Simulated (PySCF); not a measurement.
Can point charges reproduce the dipole moment of `CCCN(C)[SiH](P)P`?

Coordinates (GFN2-xTB, Å) and charges (e) from the PBE0/pcSseg-1 density (PySCF):

| atom | x | y | z | Mulliken | IAO | Hirshfeld | ESP-fitted |
| --- | --- | --- | --- | --- | --- | --- | --- |
| C1 | -3.267 | 0.153 | -0.033 | -0.2735 | -0.4196 | -0.1159 | -0.3644 |
| C2 | -1.871 | -0.222 | -0.513 | -0.2832 | -0.2601 | -0.0731 | +0.0845 |
| C3 | -0.883 | -0.297 | 0.652 | -0.0143 | -0.1363 | -0.0244 | +0.1823 |
| N4 | 0.476 | -0.576 | 0.254 | -0.7782 | -0.5032 | -0.1768 | -0.4311 |
| C5 | 0.736 | -1.950 | -0.096 | -0.0640 | -0.2948 | -0.0696 | -0.4376 |
| Si6 | 1.485 | 0.681 | -0.333 | +0.5236 | +0.6773 | +0.2804 | +0.5590 |
| P7 | 3.587 | -0.079 | -0.031 | -0.2452 | -0.1187 | -0.0252 | -0.4087 |
| P8 | 0.923 | 2.527 | 0.829 | -0.2569 | -0.1131 | -0.0181 | -0.3929 |
| H9 | -3.248 | 1.122 | 0.460 | +0.1136 | +0.1394 | +0.0404 | +0.0819 |
| H10 | -3.958 | 0.206 | -0.871 | +0.1166 | +0.1439 | +0.0421 | +0.0953 |
| H11 | -3.640 | -0.585 | 0.674 | +0.1064 | +0.1355 | +0.0387 | +0.0839 |
| H12 | -1.510 | 0.526 | -1.221 | +0.1326 | +0.1318 | +0.0335 | +0.0255 |
| H13 | -1.906 | -1.185 | -1.025 | +0.1201 | +0.1281 | +0.0347 | +0.0149 |
| H14 | -0.883 | 0.667 | 1.173 | +0.1440 | +0.1256 | +0.0257 | +0.0105 |
| H15 | -1.206 | -1.067 | 1.362 | +0.1080 | +0.1263 | +0.0372 | +0.0383 |
| H16 | 1.811 | -2.092 | -0.204 | +0.1316 | +0.1386 | +0.0345 | +0.1983 |
| H17 | 0.376 | -2.609 | 0.697 | +0.1127 | +0.1400 | +0.0436 | +0.1630 |
| H18 | 0.256 | -2.241 | -1.036 | +0.1054 | +0.1198 | +0.0326 | +0.1460 |
| H19 | 1.268 | 1.066 | -1.752 | -0.0496 | -0.1559 | -0.0987 | -0.1393 |
| H20 | 3.773 | -0.433 | -1.354 | +0.0593 | -0.0024 | -0.0118 | +0.1230 |
| H21 | 4.177 | 1.157 | -0.223 | +0.0588 | -0.0013 | -0.0115 | +0.1087 |
| H22 | 1.398 | 2.064 | 2.042 | +0.0683 | 0.0000 | -0.0091 | +0.1340 |
| H23 | 2.103 | 3.192 | 0.559 | +0.0639 | -0.0008 | -0.0097 | +0.1250 |

Problem. Form Σ q r in debye for every column and set it beside the full dipole.

Solution. The full density gives (-0.38, -0.72, -0.65) D, 1.04 D in size; dipole vectors point from the negative to the positive end.

```
    scheme     μx     μy     μz  size (D)  share of the full size (%)  angle to the full dipole (°)
  Mulliken  -1.35  -0.71  -1.26      1.98                         190                            27
       IAO  -0.50  -0.17  -0.38      0.65                          62                            35
 Hirshfeld  -0.36  -0.22   0.23      0.49                          47                            73
ESP-fitted  -0.36  -0.72  -0.63      1.02                          98                             1
```

Problem. Which set comes closest?

Solution. Length of the difference vector: ESP-fitted 0.02 D, IAO 0.63 D, Hirshfeld 1.01 D, Mulliken 1.15 D. Closest: ESP-fitted. ESP charges are fitted to the potential around the molecule, whose slowest-falling term is the dipole's. 

Problem. What is left for the Hirshfeld atoms' own dipoles?

Solution. The shares of the density sum to the whole, so what Σ q r misses lies in dipoles about the nuclei. The atomic dipoles sum to (-0.38, -0.72, -0.65) − (-0.36, -0.22, 0.23) = (-0.02, -0.50, -0.88) D, 1.01 D in size.

Problem. With the origin at the mean of the coordinates, (0.000, 0.001, 0.000) Å, which are the largest single terms, by size, of the IAO dipole along the direction of the full one?

Solution. Si6 -2.60, C1 -2.20, C5 -1.63, C2 -1.44, P8 +1.41 D; all 23 atoms together +0.53 D. The single terms depend on the origin, their sum doesn't.

Problem. Give the size of the full dipole in other units.

Solution. 1.04 D = 0.409 au = 0.217 e·Å = 3.47 × 10⁻³⁰ C·m.

The structure is a single GFN2-xTB conformer in the gas phase; no vibrational or solvent corrections.

The run behind these numbers computed NMR shieldings as well. Hardware: Arm Neoverse V2, one thread, no GPU, shared host. Cost: 53 s wall, 1.0 GiB resident at most.
